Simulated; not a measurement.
Results of a calculation; reference values are marked as such.
Task: Numerical settings for the berkelium ion Bk+, [Rn] 5f9 7s1. Level of theory: Dirac Kohn-Sham, PBE, spin-unpolarised, spherical densities, finite nucleus; open shells are shared between the two j in proportion to 2j + 1; Fermi nuclear charge, rms radius 5.82 fm (estimated from 0.836 A^(1/3) + 0.57 fm) (a radial shooting solver on a logarithmic mesh with Libxc functionals). The defaults (mesh step 0.008 in ln r, mesh end at 40 bohr or more with all orbitals vanishing there, Anderson mixing 0.5 over 9 steps, residual threshold near 1e-9 with the energy settled to 1e-9 hartree or 1e-11 of itself, here a cap of 74 iterations) give E = -32198.842 hartree and 7s1/2 at -9.242 eV in 14 iterations. Run on one thread of a shared host, so times are rough (Intel(R) Xeon(R) Platinum 8488C): 0.31 s of CPU time, 0.31 s wall, 14 iterations on 2398 mesh points. One setting is changed at a time: mesh step in ln r 0.03; mesh step in ln r 0.02; mesh step in ln r 0.05; mesh end (bohr) 8; mesh end (bohr) 3; residual threshold 0.1; residual threshold 0.001; mixing 0.01; linear mixing, mixing 1; linear mixing, mixing 0.5; mixing history 20; iteration cap 3. Which runs fail to converge, and which converge to a wrong energy?

Result: Not converged within the cap: linear mixing, mixing 1; iteration cap 3. Settled on a wrong energy, with an occupied level pushed above zero by the early mesh end: mesh end (bohr) 3 (+2.31 hartree). Apart from these: settings that end as converged yet miss the energy by more than 1 mhartree: mesh end (bohr) 8 (+0.0031 hartree).
